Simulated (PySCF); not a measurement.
C₄F₅, charge +1, multiplicity 1. Atoms are numbered in the order given.

```xyz
9

F      0.1645    -2.6301     1.0738
C      0.0524    -1.9500     0.0000
F      0.1645    -2.6301    -1.0738
C     -0.1015    -0.6292     0.0000
C     -0.5495     0.6179     0.0000
F     -1.8032     0.9985     0.0000
C      0.3823     1.7074     0.0000
F     -0.0024     2.8949     0.0000
F      1.6207     1.5361     0.0000
```
Charge +1, spin multiplicity 1.

Coordinates come from a PBE0-D3(BJ)/def2-SVP optimisation. The multiplicity is an assumed one; other spin states were not compared. The isomer is the one that the SMILES or the coordinates give; other isomers of the formula were not compared. One conformer was computed; it need not be the lowest.

These are HF/def2-TZVP run with PySCF values and carry that method's errors.

Atomic charges (e):

| atom | Mulliken | meta-Löwdin | IAO |
|---|---|---|---|
| F1 | -0.12 | -0.20 | [?] |
| C2 | 0.61 | 0.80 | 0.84 |
| F3 | -0.12 | -0.20 | [?] |
| C4 | 0.06 | -0.05 | [?] |
| C5 | 0.13 | 0.24 | [?] |
| F6 | -0.17 | -0.25 | -0.26 |
| C7 | 0.74 | 0.93 | 0.97 |
| F8 | -0.06 | -0.14 | -0.15 |
| F9 | -0.07 | -0.14 | -0.16 |

### Question
Complete the blanks. (An estimate is asked for; the answer gives what the named calculation found.)

### Answer

- F1, IAO: -0.21
- F3, IAO: -0.21
- C4, IAO: -0.06
- C5, IAO: 0.25

### Question
Give the Mayer and Wiberg (Löwdin basis) orders of the bonds. (The exact figures need the calculation; the answer reports its results.)

### Answer

| bond | Mayer | Wiberg |
|---|---|---|
| F1–C2 | 1.18 | 1.91 |
| C2–F3 | 1.18 | 1.91 |
| C2–C4 | 1.73 | 1.79 |
| C4–C5 | 1.62 | 1.81 |
| C5–F6 | 1.09 | 1.76 |
| C5–C7 | 1.32 | 1.30 |
| C7–F8 | 1.30 | 2.05 |
| C7–F9 | 1.27 | 2.02 |
